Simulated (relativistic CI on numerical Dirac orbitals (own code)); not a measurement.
Electric-dipole lines of At⁶⁶⁺

Calculated at this level of theory: Dirac-Coulomb-Breit CI, KLI orbitals optimised for each configuration, QED by a radiative potential, unscaled Slater integrals (own radial code, finite nucleus).

CI space (outside the closed core [Ne]): 3s2 3p6 3d, 3s2 3p5 3d2, 3s 3p6 3d2, 3s2 3p6 4s, 3s2 3p6 4p, 3s2 3p6 4d, 3s2 3p5 3d 4s, 3s2 3p6 4f, 3s2 3p5 3d 4p, 3p6 3d3, 3p5 3d4, 3p5 3d3 4s. Double excitations out of closed p, d and f shells are left out; levels of such configurations are missing from the list, as are those of other unlisted configurations, and high levels can miss mixing partners. These lack a partner that the ground configuration has and come out too high: 3s2 3p5 3d 4p.

| λ vac (nm) | Lower | Upper | A (s⁻¹) | log gf | S velocity/length |
| --- | --- | --- | --- | --- | --- |
| 0.37895 | 3s2 3p6 3d 2D_3/2 [1] | 3s2 3p5 3d 4s 2D°_3/2 [156] | 5.07e+13 | -0.36 | 0.96 |
| 0.37913 | 3s2 3p6 3d 2D_3/2 [1] | 3s2 3p5 3d 4s 2F°_5/2 [155] | 3.36e+13 | -0.36 | 0.96 |
| 1.1914 | 3s2 3p6 3d 2D_3/2 [1] | 3s2 3p5 3d2 2D°_3/2 [34] | 1.74e+13 | 0.17 | 0.85 |
| 1.1953 | 3s2 3p6 3d 2D_5/2 [2] | 3s2 3p5 3d2 2P°_3/2 [42] | 1.16e+13 | 0.00 | 0.84 |
| 1.2046 | 3s2 3p6 3d 2D_5/2 [2] | 3s2 3p5 3d2 2F°_7/2 [41] | 9.97e+12 | 0.24 | 0.86 |
| 1.2089 | 3s2 3p6 3d 2D_5/2 [2] | 3s2 3p5 3d2 2D°_5/2 [40] | 1.13e+13 | 0.17 | 0.85 |
| 1.2898 | 3s2 3p5 3d2 2H°_11/2 [13] | 3s 3p6 3d2 2G_9/2 [54] | 9.36e+12 | 0.37 | 0.92 |
| 1.2931 | 3s2 3p5 3d2 4F°_5/2 [5] | 3s 3p6 3d2 4F_5/2 [44] | 4.05e+12 | -0.22 | 0.93 |
| 1.2956 | 3s2 3p5 3d2 4G°_11/2 [23] | 3s 3p6 3d2 4F_9/2 [59] | 9.23e+12 | 0.37 | 0.93 |
| 1.2959 | 3s2 3p5 3d2 2G°_7/2 [6] | 3s 3p6 3d2 4F_5/2 [44] | 1.02e+13 | 0.19 | 0.93 |
| 1.2973 | 3s2 3p5 3d2 4D°_3/2 [3] | 3s 3p6 3d2 4F_3/2 [43] | 5.70e+12 | -0.24 | 0.93 |
| 1.2983 | 3s2 3p5 3d2 4F°_7/2 [10] | 3s 3p6 3d2 4F_5/2 [52] | 6.04e+12 | -0.04 | 0.93 |
| 1.2989 | 3s2 3p5 3d2 4G°_9/2 [9] | 3s 3p6 3d2 4F_7/2 [51] | 9.13e+12 | 0.27 | 0.93 |
| 1.3015 | 3s2 3p5 3d2 2P°_3/2 [7] | 3s 3p6 3d2 4P_1/2 [49] | 1.41e+13 | -0.15 | 0.94 |
| 2.3741 | 3s2 3p6 3d 2D_3/2 [1] | 3s2 3p5 3d2 2P°_1/2 [22] | 2.34e+12 | -0.40 | 0.72 |
| 2.3910 | 3s2 3p6 3d 2D_5/2 [2] | 3s2 3p5 3d2 2P°_3/2 [31] | 1.95e+12 | -0.18 | 0.72 |
| 2.4025 | 3s2 3p6 3d 2D_5/2 [2] | 3s2 3p5 3d2 2D°_5/2 [30] | 2.43e+12 | 0.10 | 0.74 |
| 2.4083 | 3s2 3p6 3d 2D_3/2 [1] | 3s2 3p5 3d2 2F°_5/2 [21] | 2.16e+12 | 0.05 | 0.75 |
| 2.4455 | 3s2 3p6 3d 2D_3/2 [1] | 3s2 3p5 3d2 2D°_3/2 [20] | 1.74e+12 | -0.20 | 0.73 |
| 2.5156 | 3s2 3p6 3d 2D_5/2 [2] | 3s2 3p5 3d2 2F°_7/2 [28] | 7.03e+11 | -0.27 | 0.74 |

Terms are leading LS components. Brackets give the number of a level in order of energy, since labels repeat. The list gives strong lines, with weight on those to low levels, among the lowest 200 of 570 levels, so that lines to higher ones, which can be the strongest, are missing. Levels whose partners in the same complex of configurations lie outside the list can be far off, and so can their lines. Rates are taken at the computed energies, electric ones in the length gauge. A velocity-to-length ratio far from 1 marks an uncertain rate.

At this charge energies of transitions that change n are usually good to better than 1 %, and those within a shell (Δn = 0) to a few per cent.

LS names give the leading component of a level, which can be under half, so a name can repeat, a term be missing and a line seem to break the LS rules.

Time and hardware: the run behind this took 0.81 s of wall time on one thread of Arm Neoverse N1. The host was shared with other jobs.
